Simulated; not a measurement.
Saddle point of C$_{2}$H$_{7}$InO, singlet (CH₃InO ([CH3][O][In]) + CH₄ → CH₃In ([CH3][In]) + CH₄O ([CH3][OH]); bonds formed: In1–C5, O2–H4; bonds broken: In1–O2, H4–C5), PBE0-D4/def2-TZVP structure:

In1  (-1.135, -1.881, 0.209)
O2  (0.035, -0.325, -1.008)
C3  (1.421, -0.168, -1.139)
H4  (-0.449, 0.155, -0.051)
C5  (-1.218, 0.456, 1.159)
H6  (1.911, -0.007, -0.168)
H7  (1.654, 0.691, -1.778)
H8  (1.869, -1.057, -1.597)
H9  (-0.858, 1.491, 1.068)
H10  (-2.312, 0.521, 1.146)
H11  (-0.917, 0.123, 2.160)
(Å)

Energies are electronic, without zero-point energy. Barriers and step energies count from the start structure reached by relaxing down the imaginary mode; all methods use the PBE0-D4 structures, on which another method's saddle can fall below an end. Program: an electronic-structure code. Basis: def2-TZVPP, with def2-QZVPP for the basis limit. Cores are frozen in the correlated methods. Filled d shells of the heavier atoms are correlated. Core potentials replace the inner electrons of the atoms past krypton. The def2 sets are not built for correlating such inner shells, so the correlated values are less sure here. B3LYP uses VWN-RPA correlation. Extrapolation: Hartree–Fock as exp(−7.88 √X), correlation as X^−2.97.

```csv
method,barrier (eV),step energy (eV)
SPW92,0.972,0.892
PBE-D4,1.310,1.024
BLYP-D4,1.521,1.136
r2SCAN-D4,1.387,1.026
B97M-V,1.588,1.095
PBE0-D4,1.399,0.948
B3LYP-D4,1.569,1.070
r2SCAN0-D4,1.448,0.958
BHLYP-D4,1.698,1.010
CAM-B3LYP-D4,1.584,1.050
wB97X-V,?,0.994
wB97M-V,1.501,0.937
B2PLYP,1.578,1.068
PBE-QIDH,?,0.938
RPA on PBE,1.524,0.965
HF,?,1.024
MP2,1.457,0.986
CCSD,1.607,0.938
CCSD(T),1.520,0.944
```

Question: Fill in the withheld barriers. (An estimate is asked for; the value comes from the calculation.)

Answer: The calculation gives: HF 2.110; PBE-QIDH 1.462; wB97X-V 1.552 eV. Each is the energy of the saddle less that of the start structure, by the same method.

For comparison, the barrier by CCSD(T) at an estimated basis limit (MP2 extrapolated from triple and quadruple zeta, plus CCSD(T) − MP2 in triple zeta) is 1.531 eV.

No T1 diagnostic of these runs exceeds 0.017.

Labels in which every atom is bracketed show which atoms are joined, not bond orders.

For scale, one of the runs: CCSD(T)/def2-TZVPP, 241 basis functions, launched by `dft run in.yaml --threads 8 --pin off --events-out ev --progress --plain --max-ram 19148MiB`. Hardware: 8 CPU threads of an Arm Neoverse V1, shared host. Wall time 100 s; peak host memory 5.2 GiB.
